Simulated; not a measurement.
Consider the redistribution: `C[Te][SiH](N)F` + `CBOC` → `CBO[SiH](N)F` + `C[Te]C`.

Isolated molecules relaxed with PBE0-D4/def2-TZVP; ΔE leaves out vibrations. CCSD(T)/CBS adds triple-zeta CCSD(T) − MP2 to the extrapolated MP2 energy (def2 sets, frozen cores). DFT in def2-TZVPP. def2 core potentials past Kr. For Te outer-core shells are correlated without core-valence functions, which leaves a few kJ/mol of doubt a bond. One conformer a species, not always the lowest.

`C[Te][SiH](N)F`:

```xyz
11

C    -1.627    0.684    1.035
Te    0.334    1.567    1.118
Si    1.434   -0.281   -0.095
N     0.522   -0.643   -1.486
F     1.493   -1.662    0.713
H    -1.706    0.108    0.116
H    -1.770    0.046    1.902
H    -2.349    1.497    1.035
H     2.852    0.119   -0.282
H     0.627   -1.524   -1.964
H     0.189    0.089   -2.091
```

`CBOC`:

Z-matrix (Å, degrees):
```
C
B 1 1.560
H 1 1.091 2 113.4
H 1 1.096 2 110.3 3 122.2
H 1 1.096 2 110.1 3 -121.9
O 2 1.348 1 119.6 3 0.7
H 2 1.208 1 122.0 3 -179.3
C 6 1.411 2 122.3 1 179.9
H 8 1.094 6 111.4 2 0.3
H 8 1.092 6 109.0 2 121.1
H 8 1.092 6 109.1 2 -120.5
```

`CBO[SiH](N)F`:

```xyz
13

C    -1.364    0.948    1.911
B    -1.121    0.155    0.591
O     0.140   -0.074    0.143
Si    0.723   -0.900   -1.145
N     2.055   -0.028   -1.707
F     1.079   -2.359   -0.606
H    -1.933    0.331    2.615
H    -0.446    1.281    2.398
H    -1.999    1.819    1.714
H    -2.045   -0.270   -0.060
H    -0.269   -1.099   -2.217
H     2.521   -0.269   -2.565
H     2.660    0.466   -1.072
```

`C[Te]C`:

Cartesian coordinates in Å:
```
C 0.968 0.653 1.047
Te 0.300 -1.308 0.527
C -0.972 -0.637 -1.053
H 1.478 1.107 0.199
H 1.666 0.548 1.877
H 0.121 1.262 1.358
H -0.380 -0.130 -1.813
H -1.442 -1.519 -1.487
H -1.738 0.025 -0.655
```

```csv
level,ΔE (kcal/mol)
PBE0-D4,-23.8
ωB97M-V,-27.0
B2PLYP,-27.8
r2SCAN,-26.2
PBE0,-24.3
MP2/def2-TZVPP,-28.7
CCSD(T)/def2-TZVPP,-28.2
CCSD/CBS(def2),-28.7
```

Question: What does CCSD(T)/CBS give? (An estimate is asked.)

Answer: Computed: -28.0 kcal/mol. The listed levels differ from it by 4.2, 1.0, 0.2, 1.8, 3.7, -0.7, -0.2, -0.7 kcal/mol.

Largest T1 diagnostic among the species: 0.012.

From PBE to PBE0 (25 % exact exchange), in def2-TZVPP and without D4, ΔE moves by −1.6 kcal/mol. In def2-TZVPP, CCSD(T) changes the Hartree–Fock value by +2.3 kcal/mol (the triples alone add +0.7 kcal/mol) and MP2 changes it by +1.8 kcal/mol.

CCSD(T)/CBS has its own doubt, a few kJ/mol and more with outer-core shells, so smaller differences from it don't rank the levels.

Wall-clock times of runs on species here (9 to 13 atoms): PBE0-D4/def2-TZVPP single point (4 runs), 2.2 to 6 s each on 2 threads, plus one NVIDIA H100 GPU for one of the runs; B97M-V/def2-TZVPP single point (2 runs), 12 to 19 s each on 2 threads; wB97M-V/def2-TZVPP single point (4 runs), 3.1 to 22 s each on 2 threads, plus one NVIDIA H100 GPU for one of the runs; PBE0-D4/def2-TZVP relaxation (4 runs), 19 s to 2.4 min each on 2 threads, plus one NVIDIA H100 GPU for 2 of the runs; CCSD(T)/def2-TZVPP single point (4 runs), 4.2 s to 3.2 min each on 2 threads, plus one NVIDIA H100 GPU for 2 of the runs; PBE0-D4/def2-TZVP vibrational analysis (2 runs), 2.5 to 3.5 min each on 2 threads. The processor was AMD EPYC 7R13 (where recorded). Some hosts and some GPUs were shared, so the times are rough. The program was a development build.
